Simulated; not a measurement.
Results of a calculation; reference values are marked as such.
At IV, 82 electrons, occupied as [Hg] 6p2.

Level of theory: Dirac Kohn-Sham, PBE, spin-unpolarised, spherical densities, finite nucleus; open shells fill j = l - 1/2 first; Fermi nuclear charge, rms radius 5.5391 fm (a radial shooting solver on a logarithmic mesh with Libxc functionals).

Energy parts (Ry):
| part | energy |
|---|---|
| total | -45835.2437 |
| kinetic | 54038.3981 |
| electron-nucleus | -116382.6120 |
| Hartree | 17338.3613 |
| exchange-correlation | -829.3910 |

Orbitals (lengths in bohr, moments of r in powers of bohr; <r^-3> diverges for s and p1/2; r(max) is where P^2 peaks):
| orbital | occ. | eigenvalue (Ry) | r(max) | <r^-3> |
|---|---|---|---|---|
| 1s1/2 | 2 | -7033.871 | 0.009301 | - |
| 2s1/2 | 2 | -1275.826 | 0.05456 | - |
| 2p1/2 | 2 | -1227.663 | 0.03964 | - |
| 2p3/2 | 4 | -1036.588 | 0.04771 | 26570 |
| 3s1/2 | 2 | -312.8675 | 0.1536 | - |
| 3p1/2 | 2 | -290.8985 | 0.1428 | - |
| 3p3/2 | 4 | -247.8254 | 0.1590 | 6370 |
| 3d3/2 | 4 | -211.8189 | 0.1231 | 1123 |
| 3d5/2 | 6 | -202.7602 | 0.1275 | 901.5 |
| 4s1/2 | 2 | -75.31729 | 0.3440 | - |
| 4p1/2 | 2 | -65.64824 | 0.3409 | - |
| 4p3/2 | 4 | -54.89165 | 0.3733 | 1601 |
| 4d3/2 | 4 | -39.16053 | 0.3632 | 259.0 |
| 4d5/2 | 6 | -37.15424 | 0.3729 | 202.8 |
| 4f5/2 | 6 | -16.65698 | 0.3254 | 46.54 |
| 4f7/2 | 8 | -16.17956 | 0.3298 | 43.94 |
| 5s1/2 | 2 | -15.78488 | 0.7373 | - |
| 5p1/2 | 2 | -12.32630 | 0.7676 | - |
| 5p3/2 | 4 | -10.13406 | 0.8419 | 322.8 |
| 5d3/2 | 4 | -5.19993 | 0.9493 | 38.31 |
| 5d5/2 | 6 | -4.90958 | 0.9770 | 29.42 |
| 6s1/2 | 2 | -3.41128 | 1.683 | - |
| 6p1/2 | 2 | -2.55338 | 1.887 | - |
| 6p3/2 | 0 | -2.24882 | 2.088 | 44.68 |

The highest occupied level is 6p1/2 at -34.741 eV. Summed over all electrons, <r^2> = 45.49 bohr^2, which gives a Langevin (diamagnetic) susceptibility term of -36 x 10^-6 cm^3/mol.

Cost: the calculation behind this took 0.09 s of wall time on one thread (processor not recorded).
